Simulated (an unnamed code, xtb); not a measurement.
**Ranking isomers of C4H5BCl2O**

5 gas-phase structures of C4H5BCl2O, from a drawn sample of its isomers (lower ones may exist). Each was relaxed with GFN2-xTB; where two conformers were screened, the lower at r2SCAN-D4/def2-SVP is listed:

A. `O=C1CC(B(Cl)Cl)C1`, a singlet
B. a singlet given by its coordinates
C. `ClB(Cl)C1=COCC1`, a singlet
D. `C[C@@H]1OC=C1B(Cl)Cl`, a singlet
E. `CC(=O)/C=C\B(Cl)Cl`, a singlet

B (Å):

```xyz
13

C    -0.9692    1.8974   -0.1256
C    -0.3961    0.5925    0.2723
C    -0.7725   -0.1307    1.4520
C    -0.0616   -1.2783    1.5041
B     0.8859   -1.3184    0.2165
Cl    0.4469   -2.6339   -0.9669
Cl    2.6620   -1.2136    0.6029
O     0.4817    0.0296   -0.4380
H    -0.8676    2.6091    0.6923
H    -0.4748    2.2769   -1.0154
H    -2.0342    1.7763   -0.3232
H    -1.5088    0.2299    2.1485
H    -0.1568   -2.0035    2.2931
```

Close contacts (Å): C1–C2 1.48, C2–C3 1.43, C2–O8 1.26, C3–C4 1.35, C4–B5 1.60, B5–Cl6 1.82, B5–Cl7 1.82, B5–O8 1.55, C1–H9 1.09, C1–H10 1.09, C1–H11 1.09, C3–H12 1.08, C4–H13 1.08.

Question: Which do you expect lowest at r2SCAN-D4/def2-SVP, and how would the others follow?

Answer: Calculated order at r2SCAN-D4/def2-SVP: B (0.0), C (13.2), A (23.7), E (24.2), D (34.1) kcal/mol. Less than 1 kcal/mol parts A and E, so the order within that pair means little.

Energies above the lowest of each column, in kcal/mol; the last columns are at PBE0-D3(BJ)/def2-SVP geometries and were run for some of them only (a dash: not run or not comparable):

| structure | GFN2-xTB | HF/STO-3G | r2SCAN-D4/def2-SVP | PBE0-D3(BJ)/def2-SVP | CCSD(T)/def2-SVP + ΔMP2/def2-TZVPP |
| --- | --- | --- | --- | --- | --- |
| B | 6.8 | 0.0 | 0.0 | 0.0 | 0.0 |
| C | 0.0 | 8.6 | 13.2 | 11.1 | 11.4 |
| A | 13.1 | 29.6 | 23.7 | 19.4 | 20.0 |
| E | 24.1 | 50.6 | 24.2 | – | – |
| D | 22.8 | 40.1 | 34.1 | – | – |

CCSD(T)/def2-SVP + ΔMP2/def2-TZVPP puts B lowest of those it was run on; GFN2-xTB picks C. Flexible structures stand in one conformer each, not always the lowest. A keeps a small imaginary mode. Frequencies (GFN2-xTB) were run for A, B, C alone. ΔMP2 is the change of the MP2 energy from the smaller to the larger basis.

Over these structures GFN2-xTB departs from r2SCAN-D4/def2-SVP by 7.2 kcal/mol on average once a common shift is removed. The r2SCAN-D4/def2-SVP energy: about 2.1 s on a shared host (unnamed code).

Hardware for the timed runs behind this: 4 threads of Arm Neoverse V2. The machines were shared, and the unnamed code was a development build.
